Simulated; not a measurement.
CH5B2F, SMILES `BB(C)F`, one more setting.

```yaml
crystal:
  periodic: [false, false, false]
  atoms:
    - {symbol: B, position_ang: [-0.195951, 1.236344, -1.024757]}
    - {symbol: B, position_ang: [0.559273, -0.013347, -0.193235]}
    - {symbol: C, position_ang: [-0.165912, -0.924978, 0.853640]}
    - {symbol: F, position_ang: [1.859004, -0.262405, -0.406640]}
    - {symbol: H, position_ang: [-0.746014, 1.055724, -2.074706]}
    - {symbol: H, position_ang: [-0.273449, 2.345064, -0.575212]}
    - {symbol: H, position_ang: [-1.245896, -0.782046, 0.917834]}
    - {symbol: H, position_ang: [0.259051, -0.720714, 1.844367]}
    - {symbol: H, position_ang: [0.038292, -1.979942, 0.641611]}
basis:
  gaussian: {orbitals: 6-31G}
hamiltonian: {xc: {name: r2SCANh}, dispersion: d4}
accuracy: high
```

```sh
$ dft run in.yaml --threads 2 --pin off --events-out ev --progress --plain --max-ram 4352MiB
```

Output, abridged:

```
Functional definition: r2SCANh
1181 factors; integrals over basis functions are off by at most 3.5e-9 eV
mean field evaluation 1: about -5180.3821 eV, gradient 4.1e1 eV
mean field evaluation 2: about -5179.5726 eV, gradient 4.5e1 eV
mean field evaluation 4: about -5184.1546 eV, gradient 1.9e0 eV
mean field evaluation 8: about -5184.1483 eV, gradient 4.8e-2 eV
mean field evaluation 16: about -5184.1483 eV, gradient 1.2e-6 eV
mean field -5184.14830547 eV, -190.5139362841 hartree, gradient 3.2e-8 eV, S^2 0.000000; 0 other end points of the search recorded, 0 dependent functions left out
reference -5184.14830594 eV, -190.5139363013 hartree; 15, 15 occupied and 31, 31 virtual orbitals, 1181 factors
Total energy: -5184.17874352 eV, -190.5150548618 hartree
```

It took 2.5 s on 2 threads of an AMD EPYC 7B13 on a shared host, with 0.21 GiB of host memory at the peak.
